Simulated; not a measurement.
# Ligand exchange: C4H9Cl + Cd(CH3)(SH) → C4H10S + Cd(CH3)Cl

Species: C4H9Cl (1-chlorobutane) `CCCCCl`, singlet; Cd(CH3)(SH), singlet; C4H10S (1-butanethiol) `CCCCS`, singlet; Cd(CH3)Cl, singlet. The partners trade Cl for SH: C–Cl and Cd–SH bonds give way to C–SH and Cd–Cl.

Shapes, held fixed at every level: PBE0-D4/def2-TZVP. Flexible molecules stand in one conformer, not always the lowest. Programs: an electronic-structure code. Electronic energies: no zero-point or thermal term.

| level | kind | ΔE (kJ/mol) | less CCSD(T)/def2-TZVPP |
| --- | --- | --- | --- |
| HF/def2-TZVPP | Hartree–Fock | -58.8 | -12.9 |
| B3LYP-D4/def2-TZVPP | global hybrid | -46.1 | -0.2 |
| PBE0-D4/def2-TZVPP | global hybrid | -45.3 | +0.6 |
| r2SCAN0-D4/def2-TZVPP | global hybrid | -48.1 | -2.2 |
| MP2/def2-TZVPP | perturbation theory | -44.8 | +1.1 |
| CCSD(T)/def2-SVP | coupled cluster or CI | -50.6 | -4.7 |
| CCSD/def2-TZVPP | coupled cluster or CI | -48.3 | -2.4 |
| CCSD(T)/def2-TZVPP | coupled cluster or CI | -45.9 | 0.0 |

The highest level, CCSD(T)/def2-TZVPP, gives ΔE = -45.9 kJ/mol; the levels span -58.8 to -44.8. The column of differences is taken from that level and isn't an error. No measured value is set beside it here. For atoms past krypton def2 sets carry core potentials with scalar relativity. Correlated rows may include outer-core shells of Cd, which these sets cover unevenly.

Time and hardware: 23 timed runs behind this (inputs of 6 to 15 atoms) needed 0.9 s to 18 min of wall time each (median 7.5 s), on 2 to 4 threads of Arm Neoverse V1 or Intel Xeon 6975P-C (where recorded). For example: PBE0-D4/def2-TZVPP single point (4 runs), 0.9 to 4.6 s each; CCSD(T)/def2-TZVPP single point (4 runs), 25 s to 18 min each. Each time covers all that its run computed. Some hosts were shared, and the program was a development build.
